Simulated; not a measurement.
Reactions of CH$_{5}$BrGe (`[CH3][GeH2][Br]`).

Gas-phase electronic energies from the program, PBE0-D4/def2-TZVP geometries. CBS: MP2 limit from def2 TZ/QZ plus the TZ coupled-cluster correction, frozen cores. This one scheme is used for every species, atoms too. Functionals use def2-TZVPP. B3LYP here is the variant with VWN-RPA as its local correlation; programs differ in this. Open shells (•) are unrestricted, without spin–orbit coupling. Spin–orbit coupling would lower the free atoms: a little for F. For Br, Ge, Se outer-core shells are correlated without core-valence functions, so the limit isn't a true one: a few kJ/mol of doubt a bond, and 10 to 20 or more in all where bonds break to atoms. Scalar relativity is left out up to krypton. One conformer a species, not always the lowest.

```json
{"reaction": "`[CH3][GeH2][Br]` + HBr → `[Br][GeH2][Br]` + CH₄", "CCSD(T)/CBS(def2) (kcal/mol)": "-20.6"}
{"reaction": "`[CH3][GeH2][Br]` + F• → `[CH3][GeH][Br]`• + H–F", "CCSD(T)/CBS(def2) (kcal/mol)": "-52.4"}
{"reaction": "`[CH3][GeH2][Br]` + `C[SeH]` → `[CH3][GeH2][Se]C` + HBr", "CCSD(T)/CBS(def2) (kcal/mol)": "6.2"}
{"reaction": "`[CH3][GeH2][Br]` + `C[SiH2]O` → `C[SiH2][O][GeH2][CH3]` + HBr", "CCSD(T)/CBS(def2) (kcal/mol)": "10.1"}
{"reaction": "`[CH3][GeH2][Br]` → HBr + `[CH3][GeH]`", "CCSD(T)/CBS(def2) (kcal/mol)": "?"}
```

(1) Fill in the missing values. (Best estimate.)

Largest T1 diagnostic: 0.011, for `[CH3][GeH]`.

Answers

(1) The calculation gave: `[CH3][GeH2][Br]` → HBr + `[CH3][GeH]`: +60.4 kcal/mol.

Wall times of runs on species here (2 to 15 atoms): PBE0-D4/def2-TZVPP single point (11 runs), 0.15 to 8.5 s each on 2 to 4 threads, plus one NVIDIA H100 GPU for one of the runs; PBE0-D4/def2-TZVP vibrational analysis (10 runs), 1.2 s to 7.1 min each on 2 to 4 threads. They ran on various AMD EPYC and Arm Neoverse processors (where recorded). Some hosts and some GPUs were shared, so the times are rough. The program was a development build.
